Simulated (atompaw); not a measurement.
# Te: PAW (atompaw) pseudisation with PBEsol, scalar-relativistic reference atom.

The input file (atompaw 4.2.0.5):

```
Te 52
GGA-PBESOL scalarrelativistic loggrid 1500 logderivrange -6 5 276
5 5 4 0 0 0
5 1 2
0 0 0
c
c
c
c
v
c
c
c
v
c
v
2
1.95 1.55 1.60 1.75
y
-0.9
n
y
-0.65
n
y
-3.6
n
custom rrkj vanderbiltortho sinc
3 0 vpsmatchnc
1.95
1.95
1.95
1.95
1.65
1.65
PWSCFOUT
UPFDX 0.0125d0 UPFXMIN -7.d0 UPFZMESH 52.d0
END
```

Command:

```bash
atompaw < Te.input > Te.log
```

Resulting log (summary file):

```
[... start of the log left out ...]
   Valence                  :     -504.10393294955986

 PAW parameters:
       lmax =            2
         rc =    1.9637501172663949
        irc =         1075
   rc_shape =    1.5516582664203495
    rc_vloc =    1.6067574612453746
    rc_core =    1.7532171187566057
   Vloc: VPS match (norm-conservation) with l= 3;e=   0.0000E+00
   Projector type: RRKJ pseudization + Vanderbilt ortho.
   Sinc^2 compensation charge shape zeroed at   1.5517E+00

 Number of basis functions     6
 No.   n  nodes  l      Energy         Cp coeff         Occ
  1    5    4    0   -0.2410854E+01  0.6425292E+02  0.2000000E+01
  2  999    5    0   -0.9000000E+00  0.1112132E+02  0.0000000E+00
  3    5    3    1   -0.1643274E+01  0.2139384E+03  0.2000000E+01
  4  999    4    1   -0.6500000E+00  0.6395412E+02  0.0000000E+00
  5    4    1    2   -0.4479595E+01 -0.5317546E+01  0.1000000E+02
  6  999    2    2   -0.3600000E+01  0.6835327E-01  0.0000000E+00

 Eigenvalues of overlap operator (in the basis of projectors):
    1       -9.27443165E-02
    2        4.72831517E-01
    3        6.97078959E+00
    4        2.62940702E+02
    5        5.82210984E+02
    6        9.54001290E+02

The overlap operator has at least one negative eigenvalue!
It might be not positive definite...
Program is stopping.
This probably means that your projectors are too similar
or that your PAW basis is incomplete.
Advice: try to change your input parameters (f.i. : reference energies).
```

The run stopped because the overlap operator built from these waves and projectors is not positive definite.

The run took about 1.4 s on one core of a shared server CPU.
